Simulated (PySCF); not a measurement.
## C₆ coefficients of unlike pairs at M06-2X

Calculated with PySCF 2.14 from the dipole response of each species, C₆(A,B) = (3/π) ∫ α_A(iu) α_B(iu) du, in atomic units, from isotropic polarisabilities. For ions this is the dispersion term alone; charge-induced terms of lower order in 1/R come first.

```
species      configuration                             basis     relativity  α (bohr³)  C₆ (like pair)
     P⁺  [Ne] 3s2 3p2 (3P)          dyall-acv3z (19s12p6d4f)           none      14.34           72.21
     Rn          [Rn] (1S)  aug-cc-pwCVTZ-DK3 (11s10p8d5f1g)  spin-free X2C      31.54           375.3
      P  [Ne] 3s2 3p3 (4S)            aug-cc-pwCVDZ (6s5p3d)           none      25.75           190.9
```

Question: Estimate C₆ for P with Rn.

Answer: The integral gives 264.0. The combination rule 2 C_A C_B / (C_A α_B/α_A + C_B α_A/α_B) gives 265.2 and the geometric mean 267.7.

No spin-orbit coupling is included.

The other pairs:

```tsv
pair	C₆
Rn, P⁺	164.0
P, P⁺	116.9
```
